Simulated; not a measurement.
Minus the highest occupied eigenvalue as an estimate of the ionisation energy, Pa20+ to Pa39+. The LB94 potential has the -1/r tail that LDA and GGA lack but no energy functional. Calculated with a radial shooting solver on a logarithmic mesh with Libxc functionals: non-relativistic Kohn-Sham, LB94 model potential, spin-polarised, spherical densities, point nucleus; open shells are filled with parallel spins first (spin-orbit coupling, left out, can overturn this in heavy ions); relativity is left out, which matters for an element this heavy.

species	configuration	HOMO	-e(HOMO) (eV)	<r> (bohr)	IE, NIST (eV)	kind
Pa20+	[Xe] 4f14 5d3	5d up	489.03	0.804	488	theory
Pa21+	[Xe] 4f14 5d2	5d up	517.61	0.795	518	theory
Pa22+	[Xe] 4f14 5d1	5d up	546.66	0.786	546	theory
Pa23+	[Xe] 4f14	5p	669.47	0.737	690	theory
Pa24+	[Kr] 4d10 4f14 5s2 5p5	5p down	700.81	0.730	720	theory
Pa25+	[Kr] 4d10 4f14 5s2 5p4	5p down	732.64	0.723	760	theory
Pa26+	[Kr] 4d10 4f14 5s2 5p3	5p up	766.34	0.720	790	theory
Pa27+	[Kr] 4d10 4f14 5s2 5p2	5p up	798.68	0.714	880	theory
Pa28+	[Kr] 4d10 4f14 5s2 5p1	5p up	831.49	0.708	920	theory
Pa29+	[Kr] 4d10 4f14 5s2	5s	919.40	0.688	1020	theory
Pa30+	[Kr] 4d10 4f14 5s1	5s up	954.01	0.683	1060	theory
Pa31+	[Kr] 4d10 4f14	4f	1239.0	0.343	1150	theory
Pa32+	[Kr] 4d10 4f13	4f down	1300.8	0.339	1220	theory
Pa33+	[Kr] 4d10 4f12	4f down	1363.7	0.335	1300	theory
Pa34+	[Kr] 4d10 4f11	4f down	1427.6	0.332	1370	theory
Pa35+	[Kr] 4d10 4f10	4f down	1492.4	0.328	1450	theory
Pa36+	[Kr] 4d10 4f9	4f down	1558.3	0.325	1520	theory
Pa37+	[Kr] 4d10 4f8	4f down	1625.1	0.322	1600	theory
Pa38+	[Kr] 4d10 4f7	4f up	1705.4	0.318	1670	theory
Pa39+	[Kr] 4d10 4f6	4f up	1774.8	0.315	1760	theory

Reference values: NIST Atomic Spectra Database (exp. = measured, semi-emp. = semi-empirical, theory = theoretical value adopted there). Relativity is left out here, which matters for elements this heavy. Open shells are spherical and high-spin; term and fine-structure splittings are not resolved. For the highly charged ions the gap to NIST does not measure LB94 alone. Relativity, which these runs lack, binds the s electron of Pa30+ more strongly by about 16 eV (Dirac minus Schroedinger energy of a one-electron ion with the same level; inner penetration adds to it), while NIST minus -e(HOMO) is 105.99 eV. Steps in the NIST column where removal passes from j = l + 1/2 to j = l - 1/2 have no counterpart in these runs.

Cost: 20 timed runs behind this needed 0.17 to 0.24 s of wall time each (median 0.2 s), on one thread (processor not recorded).
